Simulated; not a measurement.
Isolated molecules relaxed with PBE0-D4/def2-TZVP; ΔE leaves out vibrations. CCSD(T)/CBS adds triple-zeta CCSD(T) − MP2 to the extrapolated MP2 energy (def2 sets, frozen cores). This one scheme is used for every species. Functionals use def2-TZVPP. def2 core potentials past Kr. For I outer-core shells are correlated without core-valence functions, which leaves a few kJ/mol of doubt a bond. Each species was taken in one conformer, which may not be the lowest.

Reaction (ligand exchange at the Si–I bond): `O[SiH2]I` + `N#CN` → `N#CN[SiH2]O` + HI

| level | ΔE (kcal/mol) |
| --- | --- |
| r2SCAN | 6.0 |
| BHLYP | 4.2 |
| MP2/def2-SVP | 3.6 |
| CCSD/def2-SVP | 2.8 |

Question: What does CCSD(T)/CBS give? (An estimate is asked.)

Answer: The calculation gave: +5.2 kcal/mol. The listed levels differ from it by 0.8, -1.0, -1.6, -2.4 kcal/mol.

Largest T1 diagnostic among the species: 0.014.

Leaving LDA and LC-ωPBE aside and taking each functional with its dispersion term where it has one, the values, not all of them listed here, spread over 3.6 kcal/mol, from CAM-B3LYP-D4 to HSE06-D4. LDA lies −1.8 kcal/mol from PBE without D4. At CCSD(T), def2-SVP lies −2.5 kcal/mol from the extrapolated value and def2-TZVPP −2.0 kcal/mol.

CCSD(T)/CBS has its own doubt, a few kJ/mol and more with outer-core shells, so smaller differences from it don't rank the levels.

Wall-clock times of runs on species here (2 to 9 atoms): PBE0-D4/def2-TZVPP single point (4 runs), 0.35 to 14 s each; PBE0-D4/def2-TZVP vibrational analysis (4 runs), 3.6 s to 1.7 min each. They ran on 2 to 4 threads of various AMD EPYC and Arm Neoverse processors (where recorded). Some hosts were shared, and the program was a development build.
